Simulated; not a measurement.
Coupled-cluster diagnostics for the cluster GeC₅.

Geometry of the singlet (PBE-D4/def2-SVP):

```xyz
6

Ge   -2.514   -0.188    1.157
C    -1.159    0.358   -0.141
C     2.609    0.193   -1.201
C     1.438    0.107   -0.662
C    -0.595   -0.488    0.948
C     0.221    0.017   -0.101
```

Correlated methods freeze 14 core orbitals; core or outer-core shells of Ge are correlated, in sets that lack core-valence functions. Another isomer (singlet) lies 0.23 eV lower at PBE0-D4/def2-TZVP; other spin states weren't run for this one.

(1) Estimate the CCSD(T) correlation energy, the shares of MP2 and (T), T1 and the reference's ⟨S²⟩ for: charge 0, singlet, own geometry in def2-TZVPP; and the rough time on 4 threads of Arm Neoverse V2 on a shared host.

Results:

(1) 
```
                          state       basis  correlation (eV)  MP2 share (%)  (T) share (%)     T1  ⟨S²⟩ (pure)  wall time                  remarks
charge 0, singlet, own geometry  def2-TZVPP           -27.235           93.9            6.3  0.018  0.00 (0.00)       79 s  restricted SCF unstable
```
Customary marks for T1 are 0.02 (closed shells), 0.045 (open shells) and about 0.05 (3d metals). T1 stays under 0.02 throughout.
